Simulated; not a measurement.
Reactions of CH6BClSi (`BC([SiH3])Cl`).

Computed with an electronic-structure code on PBE0-D4/def2-TZVP structures; ΔE is electronic, products minus reactants. CBS: MP2 limit from def2 TZ/QZ plus the TZ coupled-cluster correction, frozen cores. This one scheme is used for every species. Functionals use def2-TZVPP. def2 core potentials past Kr. For Ge, I, Sc, Se, Sn outer-core shells are correlated without core-valence functions, which leaves a few kJ/mol of doubt a bond. Scalar relativity is left out up to krypton. One conformer a species, not always the lowest. Close contacts that the SMILES don't draw, and that count in the energies: Al···Cl 2.52 Å in `[SiH3][CH](Cl)[AlH][SH]`; I···B 2.47 Å in `BC(Cl)I`.

```
                                                                    reaction  CCSD(T)/CBS(def2) (eV)
                 `BC([SiH3])Cl` + `[Cl][SnH3]` → `[SiH3][SnH2][Cl]` + `BCCl`                   -0.26
`BC([SiH3])Cl` + `[NH2][Sc]([OH])[OH]` → `[NH2][Sc]([OH])[O][SiH3]` + `BCCl`                   -1.09
 `BC([SiH3])Cl` + `[SiH3][SiH2][GeH3]` → `[SiH3][SiH2][SiH2][GeH3]` + `BCCl`                   -0.01
               `BC([SiH3])Cl` + `OCOC[SiH3]` → `BOCO` + `[SiH3]CC([SiH3])Cl`                       ?
                           `BC([SiH3])Cl` + `CC#CO` → `OC#CC[SiH3]` + `BCCl`                    0.14
       `BC([SiH3])Cl` + `F[SiH2]N[SiH3]` → `B[SiH2]N[SiH3]` + `FC([SiH3])Cl`                    3.09
             `BC([SiH3])Cl` + `[AlH2][SH]` → `[SiH3][CH](Cl)[AlH][SH]` + BH₃                    0.06
                                   `BC([SiH3])Cl` + PH₃ → `[SiH3]P` + `BCCl`                   -0.11
         `BC([SiH3])Cl` + `O[SiH](F)[SeH]` → `F[SiH]([SeH])O[SiH3]` + `BCCl`                       ?
                                      `BC([SiH3])Cl` + HI → `BC(Cl)I` + SiH₄                       ?
```

Q: Fill in the missing values. (Best estimate.)

A: the program gave: `BC([SiH3])Cl` + `OCOC[SiH3]` → `BOCO` + `[SiH3]CC([SiH3])Cl`: -1.89 eV; `BC([SiH3])Cl` + `O[SiH](F)[SeH]` → `F[SiH]([SeH])O[SiH3]` + `BCCl`: -0.96 eV; `BC([SiH3])Cl` + HI → `BC(Cl)I` + SiH₄: +0.25 eV.

Largest T1 diagnostic: 0.016, for `[NH2][Sc]([OH])[OH]`.

Wall times of runs on species here (2 to 14 atoms): PBE0-D4/def2-TZVPP single point (26 runs), 0.35 to 7.5 s each on 2 to 8 threads, plus one NVIDIA H100 GPU for 2 of the runs; PBE0-D4/def2-TZVP vibrational analysis (24 runs), 3.5 s to 4.4 min each on 2 to 8 threads, plus one NVIDIA H100 GPU for 2 of the runs. They ran on various AMD EPYC, Arm Neoverse and Intel Xeon processors (where recorded). Some hosts and some GPUs were shared, and the program was a development build.
